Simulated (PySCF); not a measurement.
Calculation: PySCF 2.14.0 with B3LYP-D3(BJ)/def2-TZVP // B3LYP-D3(BJ)/def2-SVP. Gas-phase values, no solvent. One relaxed conformer stands for a flexible species; it need not be the lowest. B3LYP has the VWN-RPA correlation part, as in Gaussian. Excitations are Tamm–Dancoff values on a coarser integration grid. The basis has no diffuse functions, so Rydberg states are missing or too high.

Reference species: [B(CH3)3(pyridine)] (neutral, multiplicity 1).

```json
{
 "S1 excitation (TDA)": "4.11 eV",
 "S1 oscillator strength": "0.003"
}
```

Changed species: [B(CH3)3(CO)] (adduct with CO; the reference has adduct with pyridine).

Question: What does the change do to the S1 excitation (TDA) and S1 oscillator strength?

Answer: the S1 excitation (TDA) goes up by 1.07 eV, to 5.18 eV; the S1 oscillator strength is nearly the same.
